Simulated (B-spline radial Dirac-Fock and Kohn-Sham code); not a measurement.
# X-ray lines that fill the L2 vacancy in Cm⁺

System: Cm⁺, 1s2 2s2 2p6 3s2 3p6 3d10 4s2 4p6 4d10 4f14 5s2 5p6 5d10 5f6 6s2 6p6 7s2 7p1 (an excited configuration).

Calculated with a radial finite-basis atomic code, using independent-particle radiative and Coulomb Auger rates from relativistic LDA hole-state orbitals, with Dirac-Fock energies.

```
 line  multipole  energy (eV)  width (meV)  share (%)
   Lη         E1      17306.1          111       2.11
L2-M3         E2      18804.8         6.13      0.117
  Lβ1         E1      19424.6         3960       75.5
  Lγ5         E1      21960.1         30.7      0.586
L2-N3         E2      22438.2         1.91     0.0365
  Lγ1         E1      22727.4          923       17.6
L2-N6         E2      23163.5         6.49      0.124
L2-O1         E1      23262.4         8.33      0.159
  Lγ6         E1      23523.6          195       3.73
L2-P1         E1      23599.4         1.80     0.0344
```

The listed lines hold 99.9 % of the radiative rate. The radiative width is 5.24 eV in the length form and 5.38 eV in the velocity form; the two differ because the transition energies are not eigenvalue differences of the potential that gave the orbitals.
